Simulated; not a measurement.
Es V, 95 electrons, occupied as [Rn] 5f9.

Calculated with a radial shooting solver on a logarithmic mesh with Libxc functionals: Dirac Kohn-Sham, LDA (Slater exchange, Perdew-Wang correlation), spin-unpolarised, spherical densities, point nucleus; open shells fill j = l - 1/2 first.

Energy parts (eV):
| part | energy |
|---|---|
| total | -924842.80 |
| kinetic | 1189893.28 |
| electron-nucleus | -2437012.30 |
| Hartree | 336756.96 |
| exchange-correlation | -14480.75 |

Orbitals (lengths in bohr, moments of r in powers of bohr):
orbital  occ.  eigenvalue (eV)       <r^4>      <r^2>  small-component weight
1s1/2       2        -138918.6   1.305e-07  0.0002106                1.52e-01
2s1/2       2        -26733.08  0.00001703   0.003066                3.64e-02
2p1/2       2        -25830.48   9.524e-06   0.002077                3.65e-02
2p3/2       4        -20278.70  0.00002061   0.003235                2.98e-02
3s1/2       2        -6936.257   0.0006058    0.01993                1.26e-02
3p1/2       2        -6527.745   0.0005071    0.01777                1.26e-02
3p3/2       4        -5223.937   0.0008878    0.02381                1.06e-02
3d3/2       4        -4599.431   0.0005506    0.01769                1.05e-02
3d5/2       6        -4347.268   0.0006426    0.01927                1.00e-02
4s1/2       2        -1873.792     0.01187    0.09105                4.71e-03
4p1/2       2        -1686.377     0.01187    0.09001                4.61e-03
4p3/2       4        -1333.749     0.01954     0.1160                3.84e-03
4d3/2       4        -1042.662     0.01961     0.1132                3.62e-03
4d5/2       6        -979.8190     0.02236     0.1211                3.45e-03
4f5/2       6        -595.9134     0.02107     0.1101                3.11e-03
4f7/2       8        -578.5651     0.02243     0.1138                3.04e-03
5s1/2       2        -465.5716      0.1942     0.3728                1.63e-03
5p1/2       2        -388.8167      0.2253     0.3983                1.53e-03
5p3/2       4        -297.5456      0.3754     0.5137                1.24e-03
5d3/2       4        -186.3740      0.5773     0.6212                1.03e-03
5d5/2       6        -172.7944      0.6691     0.6681                9.64e-04
5f5/2       6         -51.0002       3.155      1.296                5.42e-04
5f7/2       3         -48.9801       3.513      1.364                5.18e-04
6s1/2       2        -102.4385       4.278      1.736                4.15e-04
6p1/2       2         -78.8122       6.413      2.103                3.42e-04
6p3/2       4         -62.9426       11.62      2.834                2.53e-04
6d3/2       0         -36.0862       35.37      4.849                1.44e-04
6d5/2       0         -34.6474       40.69      5.213                1.34e-04
7s1/2       0         -33.8473       93.25      8.226                9.83e-05

The highest occupied level is 5f7/2 at -48.980 eV. The density falls to 0.001 e/bohr^3 at r = 3.20 bohr. For comparison, the ionisation energy in NIST's Atomic Spectra Database is 54 eV (theoretical). In exact Kohn-Sham theory the highest level is minus the ionisation energy, but local and semilocal functionals leave it too shallow, through self-interaction and a potential that decays too fast; potentials with the right tail come closer. Summed over all electrons, <r^2> = 44.93 bohr^2, which gives a Langevin (diamagnetic) susceptibility term of -35.6 x 10^-6 cm^3/mol.

Beside tabulated values, note that spin-unpolarised runs miss the spin-polarisation part of the exchange energy of open shells.

Timing: the calculation behind this took 0.26 s (wall time) on one thread (processor not recorded).
